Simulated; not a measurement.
Results of a calculation; reference values are marked as such.
All-electron atom: Rg in [Rn] 5f14 6d10 7s1 (a chosen configuration; the ground configuration is not known).

Level of theory: scalar-relativistic Kohn-Sham, PBE, spin-polarised, spherical densities, finite nucleus; open shells are filled with parallel spins first (spin-orbit coupling, left out, can overturn this in heavy ions); Fermi nuclear charge, rms radius 6.05 fm (estimated from 0.836 A^(1/3) + 0.57 fm) (a radial shooting solver on a logarithmic mesh with Libxc functionals).

Energy parts (eV):
| part | energy |
|---|---|
| total | -1245768.69 |
| kinetic | 1635540.11 |
| electron-nucleus | -3308583.05 |
| Hartree | 445531.47 |
| exchange-correlation | -18257.22 |

Orbitals (lengths in bohr, moments of r in powers of bohr; <r^-3> diverges for s and p1/2; r(max) is where P^2 peaks):
orbital,occ.,eigenvalue (eV),r(max),<1/r>,<r>,<r^-3>
1s up,1,-187480.3,0.005403,182.7,0.009982,-
1s down,1,-187480.3,0.005403,182.7,0.009982,-
2s up,1,-37987.11,0.03492,43.15,0.04190,-
2s down,1,-37987.11,0.03492,43.15,0.04190,-
2p up,3,-28732.35,0.03224,30.99,0.04205,111200
2p down,3,-28732.34,0.03224,30.99,0.04205,111200
3s up,1,-10147.85,0.1010,15.41,0.1093,-
3s down,1,-10147.84,0.1010,15.41,0.1093,-
3p up,3,-7675.368,0.1092,12.12,0.1187,29140
3p down,3,-7675.361,0.1092,12.12,0.1187,29140
3d up,5,-6143.154,0.09050,10.92,0.1095,2592
3d down,5,-6143.148,0.09050,10.92,0.1095,2592
4s up,1,-2876.116,0.2238,6.739,0.2332,-
4s down,1,-2876.107,0.2238,6.739,0.2332,-
4p up,3,-2075.800,0.2499,5.502,0.2612,8422
4p down,3,-2075.789,0.2499,5.502,0.2612,8422
4d up,5,-1492.651,0.2526,4.924,0.2697,705.6
4d down,5,-1492.639,0.2526,4.924,0.2697,705.6
4f up,7,-947.0542,0.2131,4.566,0.2564,165.5
4f down,7,-947.0428,0.2131,4.566,0.2564,165.5
5s up,1,-732.7575,0.4468,3.186,0.4614,-
5s down,1,-732.7447,0.4468,3.186,0.4614,-
5p up,3,-467.4464,0.5109,2.612,0.5331,2383
5p down,3,-467.4303,0.5109,2.612,0.5331,2383
5d up,5,-256.3561,0.5624,2.227,0.6027,175.5
5d down,5,-256.3319,0.5624,2.227,0.6026,175.5
5f up,7,-63.1196,0.6257,1.779,0.7300,29.27
5f down,7,-63.0904,0.6256,1.779,0.7299,29.28
6s up,1,-125.8110,0.8908,1.436,0.9509,-
6s down,1,-125.7853,0.8909,1.436,0.9508,-
6p up,3,-56.1270,1.085,1.095,1.200,456.0
6p down,3,-56.0556,1.085,1.097,1.198,457.3
6d up,5,-6.5372,1.448,0.7002,1.867,16.55
6d down,5,-6.1515,1.441,0.7063,1.853,16.94
7s up,1,-8.6093,2.158,0.4943,2.569,-
7s down,0,-7.9828,2.151,0.4935,2.582,-

The highest occupied level is 6d down at -6.152 eV. The configuration is held as typed, so some empty levels lie below it. Spin moment in Bohr magnetons: 1. The spin density at the nucleus is 1432 e/bohr^3 (1s 4, 2s 2, 3s 0, 4s -0, 5s 1, 6s 2, 7s 1423). The density falls to 0.001 e/bohr^3 at r = 4.35 bohr. The electron density at the nucleus is 3.697e+07 e/bohr^3 (large components only).

The run behind this took 0.77 s of wall time on one thread (processor not recorded).
